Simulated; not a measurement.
Total energies of trans-Ru(SiCl3)2(CO)4 (Si2RuC4Cl6O4) from the program at PBE-D4/def2-TZVP, gas phase (1 Eh = 27.2114 eV = 2625.5 kJ/mol). The reference geometry is relaxed at r2SCAN-D4/def2-SVP.

```json
{"state": "charge 0 singlet", "geometry": "reference", "energy (Eh)": "-3887.40765"}
{"state": "charge 1 doublet", "geometry": "reference", "energy (Eh)": "-3887.09066"}
{"state": "charge 1 doublet", "geometry": "relaxed at r2SCAN-D4/def2-SVP", "energy (Eh)": "-3887.10005"}
{"state": "charge -1 doublet", "geometry": "reference", "energy (Eh)": "-3887.45507"}
{"state": "charge 0 triplet", "geometry": "relaxed at r2SCAN-D4/def2-SVP", "energy (Eh)": "-3887.30758"}
{"state": "free Ru atom (quintet)", "geometry": "–", "energy (Eh)": "-94.81719"}
{"state": "free Si atom (triplet)", "geometry": "–", "energy (Eh)": "-289.22285"}
{"state": "free Cl atom (doublet)", "geometry": "–", "energy (Eh)": "-459.95840"}
{"state": "free C atom (triplet)", "geometry": "–", "energy (Eh)": "-37.79597"}
{"state": "free O atom (triplet)", "geometry": "–", "energy (Eh)": "-75.00967"}
```

In the def2 sets Ru takes a core potential; there is no spin–orbit coupling. Single mean-field runs in def2-TZVP are fitted with def2-universal-jkfit.

Question: Work out the vertical ionisation energy to the doublet.

Answer: E(charge 1 doublet) − E(charge 0 singlet) = -3887.09066 − (-3887.40765) = 0.31699 Eh = 8.63 eV. For comparison, −ε of the highest occupied level is 6.66 eV at this level, 1.97 eV less.

Question: Work out the vertical electron affinity, to the doublet.

Answer: E(charge 0 singlet) − E(charge -1 doublet) = -3887.40765 − (-3887.45507) = 0.04742 Eh = 1.29 eV. The basis lacks diffuse functions, which makes affinities too small.

Question: Give the fundamental gap IE − EA, the Mulliken electronegativity (IE + EA)/2 and the hardness (IE − EA)/2.

Answer: From the values in Eh: IE − EA = 0.31699 − 0.04742 = 0.26957 Eh = 7.34 eV; (IE + EA)/2 = 4.96 eV; (IE − EA)/2 = 3.67 eV. The HOMO–LUMO gap of the same run is 3.19 eV, 4.15 eV smaller than the fundamental gap.

Question: How much does the charge 1 doublet relax, and what is the adiabatic ionisation energy?

Answer: Relaxation: -3887.09066 − (-3887.10005) = 0.00939 Eh = 0.26 eV. Adiabatic ionisation energy: 0.30760 Eh = 8.37 eV, without zero-point energy. 

Question: Which of the charge 0 states is lowest, and how far above it are the others?

Answer: The singlet. triplet: -3887.30758 − (-3887.40765) = 0.10007 Eh = 262.7 kJ/mol. A quintet, which d6 allows, wasn't run and may lie lower.

Question: What is the binding energy per atom against free atoms?

Answer: Atoms: 1 × (-94.81719) + 2 × (-289.22285) + 6 × (-459.95840) + 4 × (-37.79597) + 4 × (-75.00967) = -3884.23585 Eh. Binding: -3884.23585 − (-3887.40765) = 3.17180 Eh = 86.31 eV, or 5.08 eV for each of 17 atoms (no zero-point energy, no counterpoise term).

At PBE-D4/def2-TZVP the highest occupied level of the charge -1 doublet lies above zero (up to 0.89 eV). By energy differences its removal costs 1.29 eV (vertical, to the charge 0 singlet, at PBE-D4/def2-TZVP); self-interaction error and the lack of diffuse functions both raise the level. At PBE-D4/def2-TZVP the gap within one spin of the charge -1 doublet nearly closes, so an electron or hole may be smeared out by delocalisation error.

Time and hardware: 5 timed runs behind this (PBE-D4/def2-TZVP single point; inputs of 17 atoms) took 6.5 to 15 s of wall time each (median 13 s), on one NVIDIA H100 GPU, with 2 threads of AMD EPYC 7R13. Launch command: `dft run in.yaml --threads 2 --pin off --events-out ev --progress --plain --max-ram 32768MiB --backend cuda --devices 0, --max-vram 18GiB`. The hosts and some GPUs were shared, and the program was a development build.
